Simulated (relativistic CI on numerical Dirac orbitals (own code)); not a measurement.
Method of calculation: Dirac equation for one electron, model QED (radiative potential, 1s self-energy scaled to tabulated hydrogen-like ionisation energies) (own radial code, finite nucleus).

Configurations in the expansion: 1s, 2s, 2p, 3s, 3p, 3d, 4s, 4p, 4d, 4f, 5s, 5p, 5d, 5f, 5g, 6s, 6p, 6d. Levels of other configurations are missing.

Outline of the computed level scheme of Cm XCVI. Lowest level of each configuration: 1s 2S_1/2 at 0 eV; 2p 2P°_1/2 at 107766 eV; 2s 2S_1/2 at 107863 eV; 3p 2P°_1/2 at 129528 eV; 3s 2S_1/2 at 129556 eV; 3d 2D_3/2 at 131200 eV; 4p 2P°_1/2 at 136889 eV; 4s 2S_1/2 at 136901 eV; 4d 2D_3/2 at 137585 eV.

Some strong electric-dipole decays among the lowest 14 levels: 2p 2P°_1/2 → 1s 2S_1/2 (5.6e+16 s⁻¹); 2p 2P°_3/2 → 1s 2S_1/2 (4.6e+16 s⁻¹); 3p 2P°_3/2 → 1s 2S_1/2 (1.3e+16 s⁻¹); 3p 2P°_1/2 → 1s 2S_1/2 (1.2e+16 s⁻¹); 3d 2D_3/2 → 2p 2P°_1/2 (5.6e+15 s⁻¹); 4p 2P°_3/2 → 1s 2S_1/2 (5.5e+15 s⁻¹); 3d 2D_5/2 → 2p 2P°_3/2 (5.4e+15 s⁻¹); 4p 2P°_1/2 → 1s 2S_1/2 (4.5e+15 s⁻¹).

A run of the calculation behind this needed 0.86 s on one thread (processor not recorded).
